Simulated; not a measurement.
Reactions of `CS[SiH2][SiH2]N`.

Calculated with an electronic-structure code (gas phase, PBE0-D4/def2-TZVP geometries, no zero-point term in ΔE). CCSD(T)/CBS is the MP2 limit (def2-TZVPP, def2-QZVPP) plus CCSD(T) − MP2 in def2-TZVPP, frozen cores. This one scheme is used for every species, atoms too. DFT in def2-TZVPP. No spin–orbit coupling; open shells (•) take unrestricted orbitals. Spin–orbit coupling would lower the free atoms: a little for C, S, Si. Each species was taken in one conformer, which may not be the lowest.

| reaction | CCSD(T)/CBS(def2) (kJ/mol) |
| --- | --- |
| `CS[SiH2][SiH2]N` + `[NH2][AlH2]` → `CS[SiH2][AlH][NH2]` + `N[SiH3]` | ? |
| `CS[SiH2][SiH2]N` + H₂S → `CS[SiH2][SiH2]S` + NH₃ | -21 |
| `CS[SiH2][SiH2]N` + H–F → `N[SiH2][SiH2]F` + CH₃SH | -55 |
| `CS[SiH2][SiH2]N` → `CS[SiH](N)[SiH3]` | ? |
| `CS[SiH2][SiH2]N` + `O[SiH3]` → `N[SiH2]O[SiH3]` + `CS[SiH3]` | -128 |
| `CS[SiH2][SiH2]N` + H₂S → `CS[SiH2]S` + `N[SiH3]` | -65 |
| `CS[SiH2][SiH2]N` → C• + 9 H• + N• + S• + 2 Si• | ? |
| `CS[SiH2][SiH2]N` + `N[SiH](S)Cl` → `N[SiH2]S[SiH](N)Cl` + `CS[SiH3]` | -79 |
| `CS[SiH2][SiH2]N` + CH₃NH₂ → `CN[SiH2][SiH2]N` + CH₃SH | 22 |
| `CS[SiH2][SiH2]N` + `N[SiH](F)S` → `N[SiH2]S[SiH](N)F` + `CS[SiH3]` | -76 |

(1) Fill in the missing values. (Estimate.)

Largest T1 diagnostic: 0.012, for `CS[SiH2][AlH][NH2]`.

## Answers

(1) The program gave: `CS[SiH2][SiH2]N` + `[NH2][AlH2]` → `CS[SiH2][AlH][NH2]` + `N[SiH3]`: -3.8 kJ/mol; `CS[SiH2][SiH2]N` → `CS[SiH](N)[SiH3]`: -12.2 kJ/mol; `CS[SiH2][SiH2]N` → C• + 9 H• + N• + S• + 2 Si•: +4620.3 kJ/mol.

Wall-clock times of runs on species here (2 to 15 atoms): PBE0-D4/def2-TZVPP single point (21 runs), 0.15 to 12 s each on 2 to 4 threads, plus one NVIDIA H100 GPU for 5 of the runs; PBE0-D4/def2-TZVP vibrational analysis (15 runs), 1.2 s to 3 min each on 2 to 4 threads. They ran on various AMD EPYC, Arm Neoverse and Intel Xeon processors (where recorded). Some hosts and some GPUs were shared, so the times are rough. The program was a development build.
